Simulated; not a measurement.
Reaction (redistribution): `N[SiH]([SiH3])O[SiH3]` + `B[SiH](N)Cl` → `N[SiH]([SiH3])Cl` + `BO[SiH](N)[SiH3]`

Program: an electronic-structure code. Geometries: PBE0-D4/def2-TZVP. ΔE: electronic, gas phase. CCSD(T)/CBS adds triple-zeta CCSD(T) − MP2 to the extrapolated MP2 energy (def2 sets, frozen cores). DFT in def2-TZVPP. Each species was taken in one conformer, which may not be the lowest. Close contacts that the SMILES don't draw, and that count in the energies: Cl···B 2.18 Å in `B[SiH](N)Cl`.

(1) Is it downhill or uphill in electronic energy at CCSD(T)/CBS, and by how much? (Best estimate.)

(2) What do these levels give: r2SCAN-D4, r2SCAN, CCSD/def2-TZVPP, CCSD(T)/def2-TZVPP, HF/def2-QZVPP, SCS-MP2/def2-QZVPP? (An estimate is asked.)

Largest T1 diagnostic among the species: 0.013.

Results:

(1) The calculation gave: Downhill: ΔE = -62.6 kJ/mol.

(2) The calculation gave: r2SCAN-D4 -56.2, r2SCAN -56.5, CCSD/def2-TZVPP -66.1, CCSD(T)/def2-TZVPP -63.0, HF/def2-QZVPP -82.1, SCS-MP2/def2-QZVPP -60.6 kJ/mol.

In def2-TZVPP, CCSD(T) changes the Hartree–Fock value by +19.9 kJ/mol (the triples alone add +3.0 kJ/mol) and MP2 changes it by +26.0 kJ/mol.

Wall-clock times of runs on species here: PBE0-D4/def2-TZVP vibrational analysis (2 runs), 88 s to 3.4 min each. They ran on 2 threads of AMD EPYC 9B14 (where recorded). Some shared hosts; development build.
